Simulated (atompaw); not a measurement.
## LDA (PW92) PAW (atompaw) dataset for tin (Sn), non-relativistic all-electron reference.

atompaw 4.2.0.5 input, output lines left out:

```
Sn 50
LDA-PW loggrid 1500 logderivrange -5 5 251
5 5 4 0 0 0
5 1 1
0 0 0
c
c
c
c
v
c
c
c
v
c
v
2
2.30 1.80 1.50 2.15
y
-0.8
n
y
1.15
n
y
1
n
bloechl sinc
bessel
```

Problem. Is a potential produced?

Solution. No. atompaw 4.2.0.5 stopped with "atompaw: The overlap operator has at least one negative eigenvalue!": the overlap operator built from these waves and projectors is not positive definite.

Run time: the atompaw run behind this lasted 0.26 s of wall time on one thread (processor not recorded).
